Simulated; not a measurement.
Born–Oppenheimer molecular dynamics of AlBH6OSi (10 atoms, charge 0, multiplicity 1). It starts at the highest image of a converged band. Of that band: The profile has 2 maxima (images 3, 6) with wells between them (image 4): this band takes more than one step, which may be the mechanism or a detour left from its start path. Neighbouring images differ by up to 2.4 eV, so the band resolves the path poorly. A vibrational analysis at the climbing image gives one clearly imaginary mode, 53i cm⁻¹: a first-order saddle point.

All numbers below come from RKS r2SCANh-D4/def2-SVP.

```
ensemble                      : NVE (velocity Verlet)
time step                     : 0.5 fs
steps asked                   : 95
starting velocities drawn for : 300 K
seed                          : 5783
```

First frame:

```xyz
10
Properties=species:S:1:pos:R:3
O -1.123 1.661 0.287
B 0.432 1.735 0.497
Si 1.014 0.085 -0.625
Al 0.383 -1.970 0.520
H -1.669 1.087 -0.301
H -1.635 2.373 0.690
H 2.422 0.143 -1.115
H 0.100 0.043 -1.840
H 1.349 -3.078 1.124
H -1.191 -2.130 0.767
```

Q: What does the run give?

A: The run went to its last step.

| Property | Result |
| --- | --- |
| steps done | 95 |
| time covered | 47.5 fs |
| mean temperature over the second half | 161 K |
| spread of the potential energy over the second half | 2.4 meV per atom |
| mean potential energy of the second half above the start | 14.4 meV per atom |

The conserved energy stayed within 0.053 meV per atom of its start (net change 0.047 meV per atom), so the integration is sound. A run of 0.048 ps of so small a system gives no equilibrium averages. The orbitals stay closed-shell, which can raise the energy where a bond breaks towards radicals; this wasn't checked here.

Q: What happens to the structure?

A: The step under study would form O1–H6 and break B2–H6. These pairs go: O1–H6 0.97 → 0.97 Å, B2–H6 2.17 → 2.31 Å. In the last frame they stand as after the step (other bonds may differ from the relaxed reactants and products). It ends as one piece, AlBH6OSi. Pairs count as bonded within 1.25 times the sum of covalent radii (0.12 Å more for H–H). This is one draw of velocities; another would differ in detail.

Q: How do temperature and energy run in time?

A: 
| time (fs) | T (K) | potential energy less start (eV) | conserved less start (meV/atom) |
| --- | --- | --- | --- |
| 0.0 | 300 | 0.000 | 0.00 |
| 4.0 | 220 | 0.083 | 0.05 |
| 8.0 | 193 | 0.111 | 0.02 |
| 12.0 | 111 | 0.196 | 0.05 |
| 16.0 | 125 | 0.181 | 0.03 |
| 20.0 | 132 | 0.174 | 0.04 |
| 24.0 | 168 | 0.137 | 0.03 |
| 28.0 | 156 | 0.150 | 0.05 |
| 32.0 | 184 | 0.120 | 0.03 |
| 36.0 | 181 | 0.124 | 0.03 |
| 40.0 | 161 | 0.144 | 0.03 |
| 44.0 | 149 | 0.157 | 0.02 |

Time of the run: 5.5 min on 2 threads of Arm Neoverse V1, with other jobs on the host, peak memory 0.21 GiB.
